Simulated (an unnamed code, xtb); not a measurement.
**Relative energy of two isomers of C2H9NSi3**

We compare X, `C#C[SiH2]N([SiH3])[SiH3]`, a singlet, with Y, `N#CC([SiH3])([SiH3])[SiH3]`, a singlet. Both are isolated molecules in the gas phase, relaxed with PBE0-D3(BJ)/def2-SVP; each stands in its lowest conformer found.

X (Å):

```xyz
15

C    -3.0956    2.8285    1.6075
C    -2.6978    1.7195    1.3010
N    -0.3917    0.1457    0.2999
Si   -2.0574    0.0617    0.8280
Si    0.9140    0.1064    1.4792
Si   -0.0117    0.5660   -1.3663
H    -3.4485    3.8078    1.8792
H    -2.1489   -0.8263    2.0208
H    -2.8995   -0.4584   -0.2854
H     2.0707   -0.6414    0.9005
H     1.3863    1.4775    1.8452
H     0.4215   -0.5771    2.7104
H     0.3062    2.0190   -1.5236
H    -1.1906    0.2364   -2.2190
H     1.1808   -0.2179   -1.8082
```

Y (Å):

```xyz
15

C    -1.5465    0.4083   -1.8780
C    -1.0201    0.2215   -0.5491
N    -1.9709    0.5588   -2.9490
Si   -2.4709    0.1463    0.6958
Si   -0.0304   -1.4148   -0.4903
Si    0.1288    1.6892   -0.1172
H    -1.8936   -0.0491    2.0588
H    -3.2324    1.4268    0.6449
H    -3.3590   -1.0002    0.3506
H     0.5014   -1.5774    0.8952
H     1.0972   -1.3452   -1.4629
H    -0.9351   -2.5515   -0.8246
H    -0.6518    2.9583   -0.1655
H     1.2572    1.7361   -1.0904
H     0.6549    1.4669    1.2622
```

Runs give these differences E(Y) − E(X): GFN2-xTB +0.958 eV; HF/STO-3G −0.533 eV (at GFN2-xTB geometries); r2SCAN-D4/def2-SVP +0.297 eV (at GFN2-xTB geometries).

Question: Estimate E(Y) − E(X) at the level CCSD(T)/def2-SVP + ΔMP2/def2-TZVPP.

Answer: Calculated at CCSD(T)/def2-SVP + ΔMP2/def2-TZVPP: E(Y) − E(X) = +0.665 eV, so structure X lies lower.

How the difference moves with the method:

```json
{"level": "GFN2-xTB", "geometry": "GFN2-xTB", "E(Y) − E(X) (eV)": "+0.958", "departure from the last row (eV)": "+0.292", "job, with rough time for the two": "optimisation"}
{"level": "HF/STO-3G", "geometry": "GFN2-xTB", "E(Y) − E(X) (eV)": "−0.533", "departure from the last row (eV)": "−1.199", "job, with rough time for the two": "single point, 0.34 s"}
{"level": "r2SCAN-D4/def2-SVP", "geometry": "GFN2-xTB", "E(Y) − E(X) (eV)": "+0.297", "departure from the last row (eV)": "−0.369", "job, with rough time for the two": "single point, 3.3 s"}
{"level": "PBE0-D3(BJ)/def2-SVP", "geometry": "PBE0-D3(BJ)/def2-SVP", "E(Y) − E(X) (eV)": "+0.197", "departure from the last row (eV)": "−0.469", "job, with rough time for the two": "optimisation, 36 s"}
{"level": "HF/def2-SVP", "geometry": "PBE0-D3(BJ)/def2-SVP", "E(Y) − E(X) (eV)": "+0.618", "departure from the last row (eV)": "−0.047", "job, with rough time for the two": "part of the CCSD(T) run"}
{"level": "MP2/def2-SVP", "geometry": "PBE0-D3(BJ)/def2-SVP", "E(Y) − E(X) (eV)": "+0.292", "departure from the last row (eV)": "−0.373", "job, with rough time for the two": "part of the CCSD(T) run"}
{"level": "CCSD(T)/def2-SVP", "geometry": "PBE0-D3(BJ)/def2-SVP", "E(Y) − E(X) (eV)": "+0.291", "departure from the last row (eV)": "−0.375", "job, with rough time for the two": "single point"}
{"level": "CCSD(T)/def2-SVP + ΔMP2/def2-TZVPP", "geometry": "PBE0-D3(BJ)/def2-SVP", "E(Y) − E(X) (eV)": "+0.665", "departure from the last row (eV)": "", "job, with rough time for the two": "single point, 38 s"}
```

As drawn, Y has 1 C≡N, 1 C–C, 2 C–Si, 1 Si–H in place of 1 C≡C, 3 N–Si, 1 C–H.

HF/STO-3G puts the two in the other order. The largest departure from CCSD(T)/def2-SVP + ΔMP2/def2-TZVPP is that of HF/STO-3G, 1.199 eV. The last row adds to CCSD(T) the change of the MP2 difference between the two basis sets, here +0.375 eV, a large step that makes the value less sure.

With thermal terms from frequencies at re-optimised GFN2-xTB minima (ideal gas, soft modes damped towards free rotors, one conformer each, 298.15 K, 1 atm): the zero-point term adds −0.039 eV; ΔH is +0.622 and ΔG +0.681 eV.

The correlated steps freeze 18 core orbitals. Run with the unnamed code, xtb 6.7.1; the last row on 4 threads of Arm Neoverse V2 on a shared host.
